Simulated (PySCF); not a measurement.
**From MP2 to CCSD(T): MF along the sixth-period p block**

MP2 and CCSD(T) in PySCF with def2-SVP on every atom (core potentials on Tl, Pb, Bi, At), for the lowest determinant that a PBE0 search found; no spin–orbit coupling.

| molecule | state (unpaired electrons) | MP2 Re (Å) | MP2 ωe (cm⁻¹) | MP2 De (eV) | CCSD(T) Re (Å) | CCSD(T) ωe (cm⁻¹) | CCSD(T) De (eV) |
| --- | --- | --- | --- | --- | --- | --- | --- |
| TlF | singlet (closed shell) | 2.089 | 524 | 4.84 | 2.095 | 516 | 4.55 |
| PbF | doublet (π ↑) | 2.062 | 559 | 4.16 | ? | ? | ? |
| BiF | triplet (π ↑↑) | 2.048 | 576 | 3.25 | 2.055 | 564 | 3.03 |
| AtF | singlet (closed shell) | 2.046 | 583 | 2.37 | 2.058 | 557 | 2.18 |

(1) Estimate the CCSD(T) values of PbF by adding the mean shift from MP2 to CCSD(T) of the other rows, and compare with the calculation.

(2) What are the mean differences of MP2 from CCSD(T) over the whole series?

In a basis of this size CCSD(T) is itself not converged; it tends to give bonds that are too long and too weak.

Correlated steps freeze 5 core orbitals. Correlated levels converge slowly with the basis: in double zeta they bind strong bonds too weakly, by up to about 1 eV, and carry superposition errors of some tenths. Spin–orbit coupling is left out, which matters for elements this heavy, above all for dissociation energies. Where the molecule has an RHF reference, its open-shell atoms are computed with UHF. States were picked by a PBE0 search and need not be the measured ground states.

## Answers

(1) The mean shifts are +0.8 pm, -15 cm⁻¹ and -0.23 eV, which give 2.070 Å, 544 cm⁻¹ and 3.93 eV. CCSD(T)/def2-SVP gives Re = 2.069 Å, ωe = 549 cm⁻¹, De = 3.90 eV.

(2) Re -0.8 pm, ωe +14 cm⁻¹, De +0.24 eV.
